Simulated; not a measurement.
Calculated with an electronic-structure code (gas phase, PBE0-D4/def2-TZVP geometries, no zero-point term in ΔE). CCSD(T)/CBS is the MP2 limit (def2-TZVPP, def2-QZVPP) plus CCSD(T) − MP2 in def2-TZVPP, frozen cores. Functionals use def2-TZVPP. For Ge outer-core shells are correlated without core-valence functions, which leaves a few kJ/mol of doubt a bond. Scalar relativity is left out up to krypton. Each species was taken in one conformer, which may not be the lowest.

Reaction (redistribution): `[NH2][GeH2][SiH2]Cl` + `[SiH3]CC[SiH3]` → `[NH2][GeH2][CH2][SiH3]` + `[SiH3]C[SiH2]Cl`

`[NH2][GeH2][SiH2]Cl`:

Z-matrix (Å, degrees):
```
Ge
Si 1 2.383
N 1 1.845 2 107.4
H 1 1.537 2 111.4 3 -116.3
H 1 1.553 2 109.0 3 124.3
Cl 2 2.060 1 110.2 3 65.8
H 2 1.485 1 111.1 3 -174.5
H 2 1.486 1 110.9 3 -53.4
H 3 1.011 1 114.0 2 64.8
H 3 1.011 1 113.6 2 -170.5
```

`[SiH3]CC[SiH3]`:

```xyz
14

Si    0.848   -0.388    2.089
C     0.669    0.204    0.316
C    -0.672   -0.197   -0.313
Si   -0.846    0.384   -2.090
H     0.747   -1.873    2.139
H     2.156    0.021    2.669
H    -0.244    0.180    2.927
H     1.504   -0.197   -0.269
H     0.789    1.294    0.300
H    -1.507    0.210    0.268
H    -0.796   -1.286   -0.292
H     0.245   -0.195   -2.922
H    -0.739    1.868   -2.152
H    -2.155   -0.024   -2.670
```

`[NH2][GeH2][CH2][SiH3]`:

Cartesian coordinates in Å:
```
N 0.426 0.512 1.815
Ge 1.259 0.585 0.170
C 0.220 -0.547 -1.034
Si -1.623 -0.458 -0.715
H 0.505 -0.378 2.289
H 0.708 1.239 2.458
H 1.194 2.060 -0.263
H 2.739 0.127 0.198
H 0.560 -1.583 -0.939
H 0.431 -0.237 -2.062
H -2.074 0.955 -0.617
H -2.365 -1.101 -1.837
H -1.981 -1.174 0.536
```

`[SiH3]C[SiH2]Cl`:

Z-matrix (Å, degrees):
```
Si
C 1 1.877
H 1 1.486 2 110.5
H 1 1.487 2 110.2 3 120.2
H 1 1.487 2 110.2 3 -120.2
Si 2 1.856 1 114.4 3 -179.9
H 2 1.095 1 108.8 3 -58.2
H 2 1.095 1 108.8 3 58.4
Cl 6 2.062 2 110.3 1 -179.8
H 6 1.483 2 111.0 1 -61.0
H 6 1.483 2 111.0 1 61.5
```

CCSD(T)/CBS gives -0.64 eV.

Another level gave -0.69 eV. Which?
A. SCS-MP2/def2-TZVPP
B. ωB97M-V/def2-TZVPP
C. r2SCAN-D4/def2-TZVPP
D. PBE0/def2-TZVPP

A. SCS-MP2/def2-TZVPP -0.69, ωB97M-V -0.64, r2SCAN-D4 -0.60, PBE0 -0.52 eV.

Largest T1 diagnostic among the species: 0.011.

The D4 term adds −0.03 eV with B3LYP and −0.02 eV with PBE0; it sums over pairs of atoms, weighted by their polarisabilities, and B3LYP, whose exchange is more repulsive, gets the larger term. From PBE to PBE0 (25 % exact exchange), in def2-TZVPP and without D4, ΔE moves by −0.06 eV.

B3LYP here is the variant with VWN-RPA as its local correlation; programs differ in this.

CCSD(T)/CBS has its own doubt, a few kJ/mol and more with outer-core shells, so smaller differences from it don't rank the levels.

Wall-clock times of runs on species here (10 to 14 atoms): PBE0-D4/def2-TZVPP single point (4 runs), 2.9 to 5.5 s each; r2SCAN-D4/def2-TZVPP single point (4 runs), 4.3 to 8 s each; wB97M-V/def2-TZVPP single point (4 runs), 9.5 to 19 s each; MP2/def2-QZVPP single point (4 runs), 23 to 36 s each; CCSD(T)/def2-TZVPP single point (4 runs), 2 to 5.2 min each; PBE0-D4/def2-TZVP vibrational analysis, 3.5 min. They ran on 4 threads of AMD EPYC 7B13 or Arm Neoverse V1 (where recorded). Some hosts were shared, and the program was a development build.
